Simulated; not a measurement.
The gradient vanishes at this geometry of GeH6Si2 (point group C2v).

```xyz
9

Si    -0.6241     1.1968     0.2097
Ge     1.3759    -0.0690    -0.1626
Si    -0.7707    -1.1269    -0.0448
H     -0.8508     1.7889     1.5628
H     -1.1264     2.0748    -0.8902
H      2.0809     0.0364    -1.5308
H      2.3657    -0.2593     1.0054
H     -1.3631    -1.6779    -1.3011
H     -1.0875    -1.9639     1.1519
```
Charge 0, spin multiplicity 1.

Problem. A frequency calculation with PBE/def2-TZVP, restricted follows. What does it show?

Solution. Minimum. Modes (cm⁻¹): 167, 225, 292, 304, 325, 348, 449, 550, 563, 566, 609, 631, 788, 855, 858, 2070, 2098, 2149, 2150, 2175, 2183.
